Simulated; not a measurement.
Reaction (ligand exchange at the Si–C bond): `C=C[SiH2]N` + `N[SiH](N)Cl` → `N[SiH2]N[SiH](N)Cl` + `C=C`

Isolated molecules relaxed with PBE0-D4/def2-TZVP; ΔE leaves out vibrations. CCSD(T)/CBS adds triple-zeta CCSD(T) − MP2 to the extrapolated MP2 energy (def2 sets, frozen cores). This one scheme is used for every species. Functionals use def2-TZVPP. B3LYP here is the variant with VWN-RPA as its local correlation; programs differ in this. One conformer a species, not always the lowest.

(1) Is it downhill or uphill in electronic energy at CCSD(T)/CBS, and by how much? (An estimate is asked.)

(2) What do these levels give: PBE-D4, PBE0-D4, B3LYP-D4, ωB97X-V, PBE, r2SCAN, PBE0, CCSD/def2-TZVPP, CCSD(T)/def2-TZVPP, HF/def2-QZVPP, MP2/def2-QZVPP, CCSD/CBS(def2)? (Estimate.)

Largest T1 diagnostic among the species: 0.011.

Results:

(1) Computed: Downhill: ΔE = -73.1 kJ/mol.

(2) The program gave: PBE-D4 -66.7, PBE0-D4 -69.1, B3LYP-D4 -74.5, ωB97X-V -71.2, PBE -61.5, r2SCAN -69.0, PBE0 -64.3, CCSD/def2-TZVPP -73.7, CCSD(T)/def2-TZVPP -74.2, HF/def2-QZVPP -72.1, MP2/def2-QZVPP -74.1, CCSD/CBS(def2) -72.5 kJ/mol.

The D4 term adds −8.1 kJ/mol with B3LYP and −4.8 kJ/mol with PBE0; it sums over pairs of atoms, weighted by their polarisabilities, and B3LYP, whose exchange is more repulsive, gets the larger term.

Wall times of runs on species here (6 to 14 atoms): PBE-D4/def2-TZVPP single point (4 runs), 0.65 to 6 s each on 2 threads, plus one NVIDIA H100 GPU for one of the runs; PBE0-D4/def2-TZVP vibrational analysis (3 runs), 12 s to 5.3 min each on 2 threads. The processor was AMD EPYC 7R13 (where recorded). Some hosts and some GPUs were shared, and the program was a development build.
